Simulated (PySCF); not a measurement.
Identify the unknown among the candidates.

All candidates are C7H12.

| technique | computed result |
| --- | --- |
| Rotational structure | rotational constants A, B, C: 4.234, 1.384, 1.156 GHz [GFN2-xTB] |
| 13C NMR | chemical shifts (computed TMS as zero) by class: 146.7 (1 C), 138.2 (1 C), 133.9 (1 C), 120.0 (1 C), 39.2 (1 C), 25.6 (1 C), 16.8 (1 C) ppm [GIAO PBE0/pcSseg-1] |
| Dipole | 0.27 D [PBE0/pcSseg-1] |
| 1H NMR | chemical shifts (computed TMS as zero) by class: 6.19 (1 H), 5.73 (1 H), 5.69 (1 H), 5.35 (1 H), 5.21 (1 H), 2.96 (2 H), 2.19 (2 H), 1.02 (3 H) ppm [GIAO PBE0/pcSseg-1] |

Gas-phase values; electronic properties from PySCF, density fitting. Levels stand in brackets. One conformer (not necessarily the lowest) at the GFN2-xTB geometry, without solvent, vibrations or thermal averaging. NMR classes are plain means over equivalent atoms (diastereotopic ones count apart unless rotation or inversion swaps them), as if these changed places fast.

Question: Which candidate is it?
A. `C1C[C@H]2CC[C@@H]1C2`
B. `C[C@H]1[C@@H]2CC[C@H]1C2`
C. `C=CC/C=C\CC`
D. `C=C1C[C@@]1(C)CC`

Answer: C. It is `C=CC/C=C\CC`. Numbering: `[CH2:1]=[CH:2][CH2:3]/[CH:4]=[CH:5]\[CH2:6][CH3:7]`. Its formula, C7H12, gives 2 degrees of unsaturation: 0 rings and 2 π bonds in the structure found. 7 carbons fall into 7 classes; from least to most shielded: alkene CH carbon [C2] (146.7 ppm), alkene CH carbon [C5] (138.2 ppm), alkene CH carbon [C4] (133.9 ppm), terminal =CH2 carbon [C1] (120.0 ppm), allylic carbon [C3] (39.2 ppm), allylic carbon [C6] (25.6 ppm), methyl carbon [C7] (16.8 ppm). Hydrogen classes from least to most shielded: 1 H on an alkene CH carbon, C2 (6.19 ppm), 1 H on an alkene CH carbon, C5 (5.73 ppm), 1 H on an alkene CH carbon, C4 (5.69 ppm), 1 H on a terminal =CH2 carbon, C1 (5.35 ppm), 1 H on a terminal =CH2 carbon, C1 (5.21 ppm), 2 H on an allylic carbon, C3 (2.96 ppm), 2 H on an allylic carbon, C6 (2.19 ppm, a mean of values up to 0.5 ppm apart in this geometry), 3 H on a methyl carbon, C7 (1.02 ppm). The optimised geometry has point group C1 and is an asymmetric top.

The others, at the same levels:
- `C[C@H]1[C@@H]2CC[C@H]1C2` fails: it has 5 carbon classes against 7; its computed 13C shifts are 48.6 (1 C), 44.2 (2 C), 36.1 (1 C), 30.8 (2 C), 15.2 (1 C) ppm, 1H shifts are 2.12 (1 H), 2.01 (2 H), 1.69 (2 H), 1.67 (2 H), 1.35 (1 H), 1.24 (3 H), 0.87 (1 H) ppm and rotational constant A is 4.857 GHz (against 4.234 GHz).
- `C1C[C@H]2CC[C@@H]1C2` fails: it has 3 carbon classes against 7; its computed 13C shifts are 39.8 (2 C), 39.8 (1 C), 32.5 (4 C) ppm, 1H shifts are 2.11 (2 H), 1.60 (4 H), 1.17 (4 H), 1.09 (2 H) ppm and rotational constant A is 3.765 GHz (against 4.234 GHz).
- `C=C1C[C@@]1(C)CC` fails: its computed 13C shifts are 154.2 (1 C), 106.4 (1 C), 34.7 (1 C), 23.7 (1 C), 22.8 (1 C), 16.0 (1 C), 12.8 (1 C) ppm, 1H shifts are 5.75 (1 H), 5.61 (1 H), 1.82 (1 H), 1.20 (3 H), 1.11 (3 H), 0.92 (1 H), 0.84 (1 H), 0.80 (1 H) ppm and smallest rotational constant is 1.669 GHz (against 1.156 GHz).

Each candidate is one conformer, not necessarily the lowest. Dipoles, sizes and rotational constants follow the conformer. The torsions of the flexible species, by atom-mapped SMILES:
- `[CH2:1]=[CH:2][CH2:3]/[CH:4]=[CH:5]\[CH2:6][CH3:7]`: C1–C2–C3–C4 119°, C2–C3–C4–C5 -119°, C4–C5–C6–C7 113°
- `[CH2:1]=[C:2]1[CH2:3][C@@:4]1([CH3:5])[CH2:6][CH3:7]`: C3–C4–C6–C7 -76°

The conformers of `C[C@H]1[C@@H]2CC[C@H]1C2` and `C1C[C@H]2CC[C@@H]1C2` aren't listed.

Timing: 7 timed runs behind this (inputs of 19 atoms) took 18 to 50 s of wall time each (median 40 s), on one thread of Arm Neoverse V1 or Intel Xeon Platinum 8488C (where recorded). Some hosts were shared, so the times are rough.
